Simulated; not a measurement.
Np92+, configuration 1s1. Calculated with a radial shooting solver on a logarithmic mesh with Libxc functionals: scalar-relativistic Kohn-Sham, exchange-only LDA, spin-polarised, spherical densities, point nucleus; open shells are filled with parallel spins first (spin-orbit coupling, left out, can overturn this in heavy ions).

Radial electron density D(r) = 4 pi r^2 rho(r):

r (bohr)   D(r) (e/bohr)
0.0008982          8.729
0.0009653          9.582
0.001037           10.51
0.001124           11.63
0.001208           12.73
0.001298           13.91
0.001395           15.19
0.001499           16.56
0.001611           18.02
0.001745           19.77
0.001875           21.45
0.002015           23.23
0.002165           25.11
0.002327           27.08
0.002501           29.15
0.002688           31.29
0.002911           33.76
0.003129           36.03
0.003362           38.35
0.003613           40.68
0.003883           43.01
0.004173           45.30
0.004521           47.75
0.004858           49.85
0.005221           51.80
0.00561            53.55
0.006029           55.06
0.006479           56.29
0.007019           57.27
0.007543           57.75
0.008106           57.81
0.008711           57.42
0.009362           56.56
0.01006            55.21
0.0109             53.13
0.01171            50.77
0.01259            47.97
0.01353            44.78
0.01454            41.26
0.01562            37.49
0.01679            33.55
0.01819            29.10
0.01954            25.13
0.021              21.30
0.02257            17.70
0.02426            14.38
0.02607            11.42
0.02824            8.583
0.03035            6.449
0.03261            4.706
0.03505            3.328
0.03766            2.276
0.04047            1.501
0.04384           0.9025
0.04712           0.5462
0.05063           0.3160
0.05441           0.1741

D(r) has 1 maximum, at r = 0.00791 bohr.

The run behind this took 0.02 s on one thread (processor not recorded).
